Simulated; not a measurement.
Dispersion coefficients C6 (hartree bohr^6) between ground-configuration atoms and ions, from the Casimir-Polder integral (3/pi) of alpha_A(iw) alpha_B(iw). Method: non-relativistic Kohn-Sham, LB94 model potential, spin-polarised, spherical densities, point nucleus; computed with a radial shooting solver on a logarithmic mesh with Libxc functionals. Response by self-consistent Sternheimer equations with the Hartree and adiabatic LDA kernel.

\begin{tabular}{lrrrrrrrrr}
C6 & Pd & Ag+ & Cd2+ & In3+ & Sn4+ & Sb5+ & Te6+ & I7+ & Xe8+ \\ \hline
Pd & 139.0 &  &  &  &  &  &  &  &  \\
Ag+ & 83.26 & 52.40 &  &  &  &  &  &  &  \\
Cd2+ & 55.91 & 36.33 & 25.75 &  &  &  &  &  &  \\
In3+ & 40.17 & 26.69 & 19.24 & 14.56 &  &  &  &  &  \\
Sn4+ & 30.23 & 20.42 & 14.91 & 11.40 & 8.999 &  &  &  &  \\
Sb5+ & 23.54 & 16.10 & 11.88 & 9.155 & 7.277 & 5.920 &  &  &  \\
Te6+ & 18.82 & 13.00 & 9.665 & 7.502 & 5.998 & 4.903 & 4.079 &  &  \\
I7+ & 15.36 & 10.70 & 8.004 & 6.248 & 5.020 & 4.121 & 3.441 & 2.913 &  \\
Xe8+ & 12.75 & 8.936 & 6.724 & 5.274 & 4.255 & 3.506 & 2.937 & 2.494 & 2.140 \\
\end{tabular}

Static polarisabilities (bohr^3): Pd ([Kr] 4d10) 19.77, Ag+ ([Kr] 4d10) 8.890, Cd2+ ([Kr] 4d10) 5.097, In3+ ([Kr] 4d10) 3.312, Sn4+ ([Kr] 4d10) 2.326, Sb5+ ([Kr] 4d10) 1.723, Te6+ ([Kr] 4d10) 1.326, I7+ ([Kr] 4d10) 1.050, Xe8+ ([Kr] 4d10) 0.8507. The combination rule 2 Ca Cb / ((alpha_b/alpha_a) Ca + (alpha_a/alpha_b) Cb) gives 36.01 for Cd2+-Ag+, against 36.33 from the integral.

Run times: 9 timed runs behind this took 1.8 to 2.1 s of wall time each (median 1.9 s), on one thread (processor not recorded).
